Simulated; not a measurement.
Initial-state core-level shifts of the einsteinium ion Es2+ when its valence configuration changes from [Rn] 5f11. Calculated with a radial shooting solver on a logarithmic mesh with Libxc functionals: non-relativistic Kohn-Sham, r2SCAN, spin-polarised, spherical densities, point nucleus; open shells are filled with parallel spins first (spin-orbit coupling, left out, can overturn this in heavy ions); meta-GGA in the generalised Kohn-Sham scheme; relativity is left out, which matters for an element this heavy. Shifts are changes of the shell-averaged eigenvalues in eV (positive: less bound); the change of the density at the nucleus, which sets a Mossbauer isomer shift, is in e/bohr^3, on a base of 7.02e+05.

valence               1s       2s       3d       4f  density at nucleus
5f10 6d1          -6.434   -6.774   -7.045   -7.008              +11.62
5f9 6d2          -12.982  -13.704  -14.283  -14.181              +23.96
5f10 7s1          -9.481   -9.863  -10.111  -10.057              +30.49
5f7 6d2 7s2      -33.665  -35.383  -36.626  -36.228              +98.57
5f10.5 7p0.5      -5.192   -5.375   -5.495   -5.473               +7.33
5f10 7p1         -10.420  -10.799  -11.047  -10.994              +14.95
5f10.5 7s0.5      -4.712   -4.896   -5.016   -4.994              +14.39
5f8.5 7s2 7p0.5  -25.138  -26.193  -26.869  -26.650              +77.76
5f9.5 6d1 7s0.5  -11.277  -11.825  -12.234  -12.159              +27.61

Time and hardware: 10 timed runs behind this took 0.15 to 0.17 s of wall time each (median 0.15 s), on one thread (processor not recorded).
